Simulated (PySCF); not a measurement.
Species: Cu(NCMe)(CF3), C3H3CuF3N (singlet state).
Geometry (PBE0-D3(BJ)/def2-SVP, Å), atoms numbered from 1 in this order:
```
atom  x, y, z in Å
Cu1    0.0119   -0.0197   -1.3148
N2     0.0046   -0.0363    0.5628
C3    -0.0020   -0.0354    1.7169
C4    -0.0103   -0.0325    3.1630
H5    -0.9287    0.4480    3.5300
H6     0.8619    0.5212    3.5401
H7     0.0268   -1.0654    3.5385
C8     0.0278    0.0205   -3.2613
F9    -1.0530   -0.5605   -3.8486
F10    1.0979   -0.6066   -3.8204
F11    0.0611    1.2812   -3.7752
```

The calculation used PBE0-D3(BJ)/def2-SVP geometry optimisation, gas phase in PySCF 2.14.0.

(1) Which atoms are bound to Cu1, and at what distances?

(2) What is the shape at Cu1?

(3) What are the other bond lengths?

(4) Give some angles away from the centre.

Results:

(1) 2 atoms: N2 1.878 Å, C8 1.947 Å. The nearest atom not counted as bound is F11, at 2.78 Å (others tie with it).

(2) Linear: angle 179.3°.

(3) N2–C3 1.154 Å; C3–C4 1.446 Å; C4–H5, C4–H6, C4–H7 1.100 Å; C8–F9, C8–F10, C8–F11 1.361 Å.

(4) Cu1–N2–C3 179.4°, N2–C3–C4 179.9°, Cu1–C8–F9 114.6°, Cu1–C8–F10 114.1°, F9–C8–F10 104.5°.

Charge 0, singlet. Not checked by PBE0-D3(BJ)/def2-SVP frequencies.

On one thread of an Arm Neoverse V1, no GPU, on a shared host, this took 1.8 min wall and 0.56 GiB of memory at its peak. That covers the optimisation of the geometry.
